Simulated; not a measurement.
Consider the ligand exchange at the Si–O bond: `CO[SiH2]O[SiH](O)F` + NH₃ → `CO[SiH2]N` + `O[SiH](O)F`.

Calculated with an electronic-structure code (gas phase, PBE0-D4/def2-TZVP geometries, no zero-point term in ΔE). CCSD(T)/CBS is the MP2 limit (def2-TZVPP, def2-QZVPP) plus CCSD(T) − MP2 in def2-TZVPP, frozen cores. This one scheme is used for every species. Functionals use def2-TZVPP. B3LYP here is the variant with VWN-RPA as its local correlation; programs differ in this. One conformer a species, not always the lowest.

| level | ΔE (kJ/mol) | difference from CCSD(T)/CBS |
| --- | --- | --- |
| PBE0-D4 | 62.4 | -6.0 |
| B3LYP-D4 | 68.8 | 0.4 |
| ωB97X-V | 65.5 | -2.9 |
| r2SCAN | 64.4 | -4.0 |
| HF/def2-TZVPP | 70.1 | 1.7 |
| MP2/def2-TZVPP | 67.1 | -1.3 |
| CCSD/def2-TZVPP | 68.6 | 0.2 |
| CCSD(T)/def2-TZVPP | 68.7 | 0.3 |
| HF/CBS(def2) | 71.8 | 3.4 |
| MP2/CBS(def2) | 66.9 | -1.5 |
| CCSD(T)/CBS | 68.4 | 0 |

Largest T1 diagnostic among the species: 0.012.

From PBE to PBE0 (25 % exact exchange), in def2-TZVPP and without D4, ΔE moves by +3.6 kJ/mol. The D4 term adds +7.6 kJ/mol with B3LYP and +4.6 kJ/mol with PBE0; it sums over pairs of atoms, weighted by their polarisabilities, and B3LYP, whose exchange is more repulsive, gets the larger term.

CCSD(T)/CBS has its own doubt, a few kJ/mol and more with outer-core shells, so smaller differences from it don't rank the levels.

Wall times of runs on species here (4 to 14 atoms): PBE0-D4/def2-TZVPP single point (4 runs), 0.46 to 3.4 s each on 2 threads, plus one NVIDIA H100 GPU for one of the runs; PBE0-D4/def2-TZVP vibrational analysis (2 runs), 7.5 to 54 s each on 2 threads. The processor was AMD EPYC 7R13 (where recorded). Some hosts and some GPUs were shared with other jobs. The program was a development build.
